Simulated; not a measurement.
Values are calculated unless marked as measured or tabulated.
Np, 93 electrons, occupied as [Rn] 5f4 6d1 7p2 (not the ground configuration).

Code: a radial shooting solver on a logarithmic mesh with Libxc functionals. Model: Dirac Kohn-Sham, PBEsol, spin-unpolarised, spherical densities, point nucleus; open shells fill j = l - 1/2 first.

Energy parts (eV):
| part | energy |
|---|---|
| total | -785653.97 |
| kinetic | 970104.40 |
| electron-nucleus | -2034993.07 |
| Hartree | 292329.72 |
| exchange-correlation | -13095.02 |

Orbitals (lengths in bohr, moments of r in powers of bohr; <r^-3> diverges for s and p1/2; r(max) is where P^2 peaks; r(90%) holds 90 % of the orbital's charge):
| orbital | occ. | eigenvalue (eV) | r(90%) | <r^-3> | r(max) | small-component weight |
|---|---|---|---|---|---|---|
| 1s1/2 | 2 | -118902.4 | 0.0249 | - | 0.007953 | 1.31e-01 |
| 2s1/2 | 2 | -22298.60 | 0.0880 | - | 0.04772 | 3.09e-02 |
| 2p1/2 | 2 | -21504.35 | 0.0762 | - | 0.03397 | 3.10e-02 |
| 2p3/2 | 4 | -17464.27 | 0.0899 | 36740 | 0.04304 | 2.61e-02 |
| 3s1/2 | 2 | -5650.051 | 0.214 | - | 0.1348 | 1.06e-02 |
| 3p1/2 | 2 | -5290.170 | 0.206 | - | 0.1247 | 1.06e-02 |
| 3p3/2 | 4 | -4356.627 | 0.232 | 9153 | 0.1427 | 9.12e-03 |
| 3d3/2 | 4 | -3791.219 | 0.207 | 1631 | 0.1097 | 9.02e-03 |
| 3d5/2 | 6 | -3603.031 | 0.214 | 1247 | 0.1144 | 8.66e-03 |
| 4s1/2 | 2 | -1450.369 | 0.450 | - | 0.2999 | 3.87e-03 |
| 4p1/2 | 2 | -1287.996 | 0.453 | - | 0.2958 | 3.77e-03 |
| 4p3/2 | 4 | -1043.173 | 0.505 | 2428 | 0.3306 | 3.21e-03 |
| 4d3/2 | 4 | -785.9384 | 0.512 | 406.9 | 0.3182 | 3.00e-03 |
| 4d5/2 | 6 | -741.0914 | 0.527 | 302.7 | 0.3281 | 2.86e-03 |
| 4f5/2 | 6 | -402.7601 | 0.534 | 75.19 | 0.2783 | 2.52e-03 |
| 4f7/2 | 8 | -390.9627 | 0.542 | 70.27 | 0.2826 | 2.47e-03 |
| 5s1/2 | 2 | -325.7288 | 0.922 | - | 0.6214 | 1.26e-03 |
| 5p1/2 | 2 | -262.2220 | 0.966 | - | 0.6388 | 1.16e-03 |
| 5p3/2 | 4 | -203.3947 | 1.08 | 581.1 | 0.7111 | 9.67e-04 |
| 5d3/2 | 4 | -110.7309 | 1.23 | 80.75 | 0.7667 | 7.72e-04 |
| 5d5/2 | 6 | -101.9933 | 1.27 | 59.17 | 0.7903 | 7.29e-04 |
| 5f5/2 | 4 | -6.2982 | 2.26 | 6.501 | 1.013 | 3.26e-04 |
| 5f7/2 | 0 | -5.3379 | 2.35 | 5.872 | 1.033 | 3.09e-04 |
| 6s1/2 | 2 | -51.4217 | 2.05 | - | 1.320 | 3.06e-04 |
| 6p1/2 | 2 | -32.9939 | 2.31 | - | 1.440 | 2.44e-04 |
| 6p3/2 | 4 | -23.3808 | 2.67 | 90.58 | 1.637 | 1.85e-04 |
| 6d3/2 | 1 | -4.0082 | 4.65 | 5.585 | 2.251 | 7.17e-05 |
| 6d5/2 | 0 | -3.4314 | 4.99 | 3.782 | 2.368 | 6.29e-05 |
| 7p1/2 | 2 | -2.5061 | 7.40 | - | 4.270 | 2.23e-05 |
| 7p3/2 | 0 | -1.8010 | 8.51 | 6.640 | 4.952 | 1.66e-05 |

The highest occupied level is 7p1/2 at -2.506 eV. The configuration is held as typed, so some empty levels lie below it. Summed over all electrons, <r^2> = 121.0 bohr^2, which gives a Langevin (diamagnetic) susceptibility term of -95.8 x 10^-6 cm^3/mol.

Timing: the run behind this took 0.27 s on one thread (processor not recorded).
